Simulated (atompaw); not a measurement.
PBE PAW (atompaw) dataset for Ra, scalar-relativistic all-electron reference.

```
Element                 : radium
Generator               : atompaw 4.2.0.5
Type                    : PAW
Functional              : PBE
Relativity              : scalar-relativistic
Frozen core             : [Xe] 4f14 5d10
Valence charge          : 10
Reference configuration : 6s2 6p6 6d0 7s2 7p0
Partial waves           : 6s (bound): rc 2.40 bohr; 7s (bound): rc 3.00 bohr; 6p (bound): rc 3.00 bohr; 7p (bound, empty): rc 3.00 bohr; 6d (bound, empty): rc 3.00 bohr; 6d channel at 0.7 Ry: rc 3.00 bohr
Local potential         : troulliermartins scheme with l = 3 at -0.5 Ry, radius 2.80 bohr
Core correction         : smooth core density matched at 1.85 bohr
Augmentation charge     : besselshape compensation charge, radius 2.60 bohr; PAW radius 3.00 bohr; waves and projectors: custom rrkj vanderbiltortho
```

What the tests gave:

| Property | Result |
| --- | --- |
| Cutoffs needed | 10 Ry and 15 Ry (the cutoffs (Ry, on a coarse ladder) from which the occupation-weighted sum of valence levels, in a spherical-Bessel basis at the reference potential, stays within 10 and 1 mRy of its value at 400 Ry) |
| Ghost test | ghost state, extra bound levels that the all-electron valence spectrum of the same l lacks: s at -62.6 eV; a true bound ghost makes a file unfit for plane-wave use (spherical-Bessel basis up to 400 Ry, 20 bohr box) |
| Lowest eigenvalue of the overlap operator | 0.06 (p channel) |
| Overlap eigenvalues printed by atompaw (projector basis) | 0.055, 0.168, 0.357, 148, 168, 834 |
| Share of each valence orbital outside the PAW sphere | 6s 2 %, 7s 89 %, 6p 11 %, 7p 97 %, 6d 71 % |

Generation and tests took about 9.8 s on one core of a shared server CPU.
